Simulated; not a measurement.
## Nudged elastic band run: BClFH₃O₂

Input:

```yaml
crystal:
  periodic: [false, false, false]
  atoms:
    - { symbol: B, position_ang: [0.042812, -0.188026, 0.122505] }
    - { symbol: F, position_ang: [-0.139498, -0.860898, 1.294758] }
    - { symbol: Cl, position_ang: [1.736734, -0.229386, -0.568407] }
    - { symbol: O, position_ang: [-0.962926, -0.094815, -0.801455] }
    - { symbol: H, position_ang: [-1.829945, -0.251913, -0.386415] }
    - { symbol: O, position_ang: [0.128483, 1.580967, 0.922846] }
    - { symbol: H, position_ang: [0.881369, 1.936351, 0.403771] }
    - { symbol: H, position_ang: [0.518772, 1.38722, 1.799698] }
basis:
  gaussian: { orbitals: def2-SVP }
hamiltonian:
  xc: pbe
neb:
  order_check: false
  images: 9
  f_tol: 0.05
  max_iterations: 60
  final_atoms:
    - { symbol: B, position_ang: [0.02541136, 0.49232442, -0.27000175] }
    - { symbol: F, position_ang: [0.07064102, -0.27686493, 2.44472895] }
    - { symbol: Cl, position_ang: [1.39745083, -0.29849274, -1.10186833] }
    - { symbol: O, position_ang: [-1.25762908, 0.10606274, -0.44633468] }
    - { symbol: H, position_ang: [-1.33512518, -0.70222138, -0.98184969] }
    - { symbol: O, position_ang: [0.25994179, 1.56919781, 0.56275448] }
    - { symbol: H, position_ang: [1.2014753, 1.82122389, 0.55903673] }
    - { symbol: H, position_ang: [0.01363496, 0.56827019, 2.02083527] }
  initial_path:
    images:
      - { positions_ang: [[0.042812, -0.188026, 0.122505], [-0.139498, -0.860898, 1.294758], [1.736734, -0.229386, -0.568407], [-0.962926, -0.094815, -0.801455], [-1.829945, -0.251913, -0.386415], [0.128483, 1.580967, 0.922846], [0.881369, 1.936351, 0.403771], [0.518772, 1.38722, 1.799698]] }
      - { positions_ang: [[0.03343471, -0.1511817, 0.09902557], [-0.1226798, -0.6839199, 1.37062386], [1.71608618, -0.19886487, -0.62950139], [-1.01076614, -0.07024263, -0.78870441], [-1.81361713, -0.3607969, -0.41556063], [0.18296101, 1.57921879, 0.84444551], [0.93203961, 1.85281437, 0.56755978], [0.45834257, 1.31247284, 1.73941271]] }
      - { positions_ang: [[0.02405742, -0.11433741, 0.07554615], [-0.1058616, -0.50694179, 1.44648971], [1.69543836, -0.16834374, -0.69059578], [-1.05860627, -0.04567026, -0.77595381], [-1.79728927, -0.46968079, -0.44470626], [0.23743901, 1.57747057, 0.76604501], [0.98271022, 1.76927774, 0.73134856], [0.39791313, 1.23772568, 1.67912742]] }
      - { positions_ang: [[0.01468013, -0.07749311, 0.05206672], [-0.0890434, -0.32996369, 1.52235557], [1.67479054, -0.1378226, -0.75169017], [-1.10644641, -0.02109789, -0.76320322], [-1.7809614, -0.57856469, -0.47385189], [0.29191702, 1.57572236, 0.68764452], [1.03338083, 1.68574111, 0.89513735], [0.3374837, 1.16297852, 1.61884212]] }
      - { positions_ang: [[0.00530284, -0.04064881, 0.02858729], [-0.07222519, -0.15298558, 1.59822143], [1.65414271, -0.10730147, -0.81278455], [-1.15428655, 0.00347448, -0.75045263], [-1.76463354, -0.68744859, -0.50299752], [0.34639503, 1.57397414, 0.60924402], [1.08405144, 1.60220448, 1.05892613], [0.27705426, 1.08823136, 1.55855683]] }
      - { positions_ang: [[-0.00407445, -0.00380452, 0.00510787], [-0.05540699, 0.02399252, 1.67408728], [1.63349489, -0.07678034, -0.87387894], [-1.20212668, 0.02804685, -0.73770204], [-1.74830567, -0.79633248, -0.53214315], [0.40087303, 1.57222593, 0.53084353], [1.13472205, 1.51866785, 1.22271491], [0.21662483, 1.0134842, 1.49827154]] }
      - { positions_ang: [[0.00182271, 0.09542127, -0.04991406], [-0.03019739, -0.03617897, 1.82821562], [1.58628608, -0.12112282, -0.91947682], [-1.21322716, 0.04365003, -0.67942856], [-1.66566957, -0.77751026, -0.62208446], [0.37268678, 1.5716203, 0.53722572], [1.1480727, 1.57917906, 1.08997927], [0.17602685, 0.92444139, 1.60278429]] }
      - { positions_ang: [[0.00771987, 0.19464706, -0.10493598], [-0.00498779, -0.09635046, 1.98234395], [1.53907727, -0.1654653, -0.9650747], [-1.22432764, 0.0592532, -0.62115509], [-1.58303348, -0.75868804, -0.71202577], [0.34450054, 1.57101468, 0.54360791], [1.16142335, 1.63969027, 0.95724364], [0.13542888, 0.83539859, 1.70729703]] }
      - { positions_ang: [[0.01361704, 0.29387284, -0.1599579], [0.02022182, -0.15652195, 2.13647228], [1.49186845, -0.20980778, -1.01067258], [-1.23542812, 0.07485638, -0.56288162], [-1.50039738, -0.73986582, -0.80196707], [0.31631429, 1.57040906, 0.5499901], [1.174774, 1.70020147, 0.824508], [0.09483091, 0.74635579, 1.81180978]] }
      - { positions_ang: [[0.0195142, 0.39309863, -0.21497982], [0.04543142, -0.21669344, 2.29060062], [1.44465964, -0.25415026, -1.05627045], [-1.2465286, 0.09045956, -0.50460815], [-1.41776128, -0.7210436, -0.89190838], [0.28812804, 1.56980343, 0.55637229], [1.18812465, 1.76071268, 0.69177237], [0.05423294, 0.65731299, 1.91632253]] }
      - { positions_ang: [[0.02541136, 0.49232442, -0.27000175], [0.07064102, -0.27686493, 2.44472895], [1.39745083, -0.29849274, -1.10186833], [-1.25762908, 0.10606274, -0.44633468], [-1.33512518, -0.70222138, -0.98184969], [0.25994179, 1.56919781, 0.56275448], [1.2014753, 1.82122389, 0.55903673], [0.01363496, 0.56827019, 2.02083527]] }
```

Launched with:

```bash
$ dft run input.yaml --threads 2 --pin off --max-ram 3072MiB --backend cpu --events-out ev --progress --plain --runs-dir out
```

Output, in part (warnings, iteration lines, the closing report on the highest movable image, with atoms numbered from 0):

```
NEB end point (image 0): max|allowed force component| = 8.456e-3 eV/Å (the criterion of neb.relax_end_points is 1.000e-2)
NEB end point (image 10): max|allowed force component| = 2.449e-2 eV/Å (the criterion of neb.relax_end_points is 1.000e-2)
NEB iter   1: max|band force component| = 2.184e1 eV/Å  barrier→ = 4.2441 eV  barrier← = 4.0469 eV  Δτ_max = 0.2000 Å  (294 SCF iters)
NEB iter   2: max|band force component| = 2.869e0 eV/Å  barrier→ = 1.7964 eV  barrier← = 1.5992 eV  Δτ_max = 0.2000 Å  (291 SCF iters)
NEB iter   3: max|band force component| = 1.406e0 eV/Å  barrier→ = 1.1141 eV  barrier← = 0.9169 eV  Δτ_max = 0.1567 Å  (275 SCF iters)
NEB iter   4: max|band force component| = 8.732e-1 eV/Å  barrier→ = 0.9417 eV  barrier← = 0.7445 eV  Δτ_max = 0.1188 Å  (250 SCF iters)
NEB iter   5: max|band force component| = 5.505e-1 eV/Å  barrier→ = 0.8393 eV  barrier← = 0.6421 eV  Δτ_max = 0.1923 Å  (250 SCF iters)
NEB iter   6: max|band force component| = 7.884e-1 eV/Å  barrier→ = 0.8086 eV  barrier← = 0.6114 eV  Δτ_max = 0.0979 Å  (263 SCF iters)
NEB iter   7: max|band force component| = 5.972e-1 eV/Å  barrier→ = 0.8292 eV  barrier← = 0.6320 eV  CI = image 6  Δτ_max = 0.0975 Å  (248 SCF iters)
NEB iter   8: max|band force component| = 3.087e-1 eV/Å  barrier→ = 0.7934 eV  barrier← = 0.5962 eV  CI = image 6  Δτ_max = 0.0977 Å  (246 SCF iters)
NEB iter   9: max|band force component| = 3.375e-1 eV/Å  barrier→ = 0.7794 eV  barrier← = 0.5822 eV  CI = image 6  Δτ_max = 0.0488 Å  (248 SCF iters)
NEB iter  10: max|band force component| = 4.212e-1 eV/Å  barrier→ = 0.7778 eV  barrier← = 0.5806 eV  CI = image 6  Δτ_max = 0.0245 Å  (245 SCF iters)
NEB iter  11: max|band force component| = 8.603e-2 eV/Å  barrier→ = 0.7770 eV  barrier← = 0.5798 eV  CI = image 6  Δτ_max = 0.0485 Å  (244 SCF iters)
NEB iter  12: max|band force component| = 7.619e-2 eV/Å  barrier→ = 0.7769 eV  barrier← = 0.5796 eV  CI = image 6  Δτ_max = 0.0276 Å  (244 SCF iters)
NEB iter  13: max|band force component| = 2.864e-2 eV/Å  barrier→ = 0.7768 eV  barrier← = 0.5796 eV  CI = image 6  Δτ_max = 0.0000 Å  (474 SCF iters)
Total energy: -20039.57401633 eV, -736.4407617890 hartree
Atom 0 at    -0.012726     0.259236     0.115017 Å, force    -0.001003     0.003484     0.003220 eV/Å
Atom 1 at    -0.013358    -0.313157     1.725767 Å, force     0.001226     0.002408    -0.000310 eV/Å
Atom 2 at     1.444166    -0.468703    -0.692891 Å, force    -0.001491     0.000161    -0.000689 eV/Å
Atom 3 at    -1.261703     0.150754    -0.427104 Å, force     0.005866     0.002205     0.001958 eV/Å
Atom 4 at    -1.374143    -0.669600    -0.935176 Å, force    -0.003781    -0.003894    -0.002503 eV/Å
Atom 5 at     0.242472     1.612609     0.738801 Å, force     0.000144    -0.006187    -0.001216 eV/Å
Atom 6 at     1.163253     1.882484     0.554150 Å, force     0.001640     0.003151     0.001103 eV/Å
Atom 7 at     0.187839     0.825877     1.708738 Å, force    -0.002603    -0.001328    -0.001562 eV/Å
Dipole moment:     0.174936     0.177055     0.002066 e Å
```

It converged. A vibrational analysis at the climbing image gives one clearly imaginary mode, 785i cm⁻¹: a first-order saddle point. The orbitals stay closed-shell, which can raise the energy where a bond breaks towards radicals; this wasn't checked here.

Final band (atoms are numbered from 1 in the order of the input):

```
image  path coordinate (Å)  energy (kcal/mol)  B1–F2 (Å)  O6–H8 (Å)  B1–O6 (Å)
    0                 0.00                0.0       1.36       0.98       1.94
    1                 0.39                0.3       1.37       0.98       1.87
    2                 0.79                1.6       1.38       0.98       1.75
    3                 1.18                1.7       1.38       0.98       1.70
    4                 1.58                2.1       1.39       0.98       1.70
    5                 1.97                8.2       1.47       1.02       1.64
    6                 2.37               17.9       1.71       1.25       1.51
    7                 2.66               12.7       1.99       1.50       1.44
    8                 2.96                7.1       2.34       1.68       1.40
    9                 3.26                5.0       2.63       1.78       1.38
   10                 3.56                4.5       2.82       1.79       1.38
```

Run time: 77 s on 2 threads of Intel(R) Xeon(R) 6975P-C (Granite Rapids), on a shared host, peak memory 0.14 GiB.
